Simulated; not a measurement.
Someone proposes this structure and relaxes it. Cu2H2, start arrangement: trans-bent.

```xyz
4

Cu     0.0000     0.0000    -1.3200
Cu     0.0000     0.0000     1.3200
H     -1.4181     0.0000    -2.1350
H      1.4181     0.0000     2.1350
```
Charge 0, spin multiplicity 1.

Level of theory: PBE/def2-TZVP, restricted.

After 7 energy evaluations the energy has fallen by 8.83 kcal/mol and the network of the start is kept, and the end is a trans-bent chain H–Cu–Cu–H. The end point (C2h): first-order saddle, 177i cm⁻¹. The lowest imaginary mode moves mainly H4, H3. The symmetry of the start probably held the run here.
Displaced along the imaginary mode, the structure relaxes by a further 10.6 kcal/mol and now the atoms rearrange to a network that is planar, 4 bonds (1 Cu with 2 neighbours, 1 Cu with 3 neighbours, 1 H with 2 neighbours). Newly counted as bonds: Cu2–H3 (3.19 → 1.66 Å). The end point (Cs): minimum.

Final geometry:
```xyz
4

Cu     0.1622     0.0000    -1.6944
Cu    -0.0178     0.0000     0.6800
H     -1.0080     0.0000    -0.6565
H      0.6980     0.0000     2.0280
```

Bonds are judged by distance (1.2 times the sum of covalent radii, 1.32 for bridging hydrogen, 1.5 where pieces are held stiffly; atoms across a flat four-ring of two O, N, S or halogen bridges, and doubly bridged s-block atoms, are not joined).
